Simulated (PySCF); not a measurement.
A series of related compounds: RuCp(CO)2Me (SMILES [CH3][Ru+]1234(<-[C-]#[O+])(<-[C-]#[O+])<-[cH]5[cH]->1[cH]->2[cH-]->3[cH]->45); RuCp(CO)2(CF3), C8H5F3O2Ru; RuCp(CO)2(CH2Ph) (SMILES [O+]#[C-]->[Ru+]1234(<-[C-]#[O+])([CH2]c5ccccc5)<-[cH]5[cH]->1[cH]->2[cH-]->3[cH]->45).

Theory: shieldings: GIAO B3LYP/pcSseg-1 (def2-TZVP on Ru), coordinates at the PBE0-D3(BJ)/def2-SVP level, in PySCF (scalar relativity only through the core potential, isolated molecule, one conformer, averaged over atoms made equivalent by symmetry, fast rotation or ring inversion).

Referencing at the same level of theory: 17O (σref 334.04) vs H2O.

Q: How does the 17O shift change along the series?

A: 
```json
{"compound": "RuCp(CO)2Me", "change": "base", "δ (ppm)": "405.5", "HOMO–LUMO gap (eV)": "5.59"}
{"compound": "RuCp(CO)2(CF3)", "change": "ligand: Me to CF3", "δ (ppm)": "415.2", "HOMO–LUMO gap (eV)": "5.71"}
{"compound": "RuCp(CO)2(CH2Ph)", "change": "ligand: Me to CH2Ph", "δ (ppm)": "407.2", "HOMO–LUMO gap (eV)": "4.94"}
```

Ru is described by an effective core potential, so it has no shielding of its own here; spin–orbit effects on the atoms bonded to it, which can be large, are absent, and the values of these neighbours are rough. The averaged C atoms aren't alike in the static structure (σ from 69 to 95 ppm); the average presumes fast exchange among these sites.

Run times: 3 timed runs behind this (B3LYP/pcSseg-1 Ru:def2-TZVP NMR shielding; inputs of 19 to 29 atoms) took 30 to 91 s of wall time each, on 1 to 2 threads of AMD EPYC 9R45 or Intel Xeon 6975P-C. The hosts were shared with other jobs.
